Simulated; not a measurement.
Rf IV, configuration [Rn] 5f14 7p1 (not the ground configuration). Method: scalar-relativistic Kohn-Sham, r2SCAN, spin-polarised, spherical densities, finite nucleus; open shells are filled with parallel spins first (spin-orbit coupling, left out, can overturn this in heavy ions); meta-GGA in the generalised Kohn-Sham scheme; Fermi nuclear charge, rms radius 5.95 fm (estimated from 0.836 A^(1/3) + 0.57 fm); computed with a radial shooting solver on a logarithmic mesh with Libxc functionals.

Local quantities along the radius. ELF = 1/(1 + alpha^2) is the electron localisation function; alpha = (tau - tau_W)/tau_unif compares the Pauli kinetic energy density with that of the uniform gas (summed over spins). tau is taken from the large components.

```
   r/bohr * ELF (the largest magnitude, 1, reaches the edge; | marks zero)
 0.001252 |                                                      *
 0.001724 |                                                      *
 0.002374 |                                                      *
 0.003243 |                                                      *
 0.004466 |                                                     *
 0.006151 |                                                    *
 0.008403 |                                            *
  0.01157 |                           *
  0.01594 |                 *
  0.02195 |                           *
  0.02998 |                                       *
  0.04129 |                                     *
  0.05686 |                    *
  0.07768 |                         *
    0.107 |                                     *
   0.1473 |                     *
   0.2029 |                          *
   0.2771 |                                      *
   0.3817 |                  *
   0.5256 |                            *
   0.7181 |                                *
   0.9889 |                         *
    1.362 |                            *
    1.875 |                 *
    2.562 | *
    3.528 |                  *
    4.859 |               *
    6.638 |*
    9.141 *
```

On this mesh the ELF has minima near r = 0.016, 0.067, 0.17, 0.45, 0.99, 2.6 bohr, which separate the shells, and maxima near 0.035 (0.75), 0.11 (0.70), 0.28 (0.71), 0.62 (0.64), 1.4 (0.53), 4.1 (0.42).

Self-consistent cycle (total energy in hartree, residual of the potential): 1: -38423.36047, 3e+01; 2: -38456.82971, 1e+01; 3: -38463.52833, 2e+00; 4: -38463.34857, 1e+00; 5: -38463.64865, 3e-01; 6: -38463.73441, 7e-02; 7: -38463.73747, 2e-03; 8: -38463.73771, 2e-03; 9: -38463.73773, 4e-04; 10: -38463.73773, 2e-05; 11: -38463.73773, 2e-06.

Time and hardware: the calculation behind this took 0.3 s of wall time on one thread of Arm Neoverse V2. The host was shared with other jobs, which can slow a run.
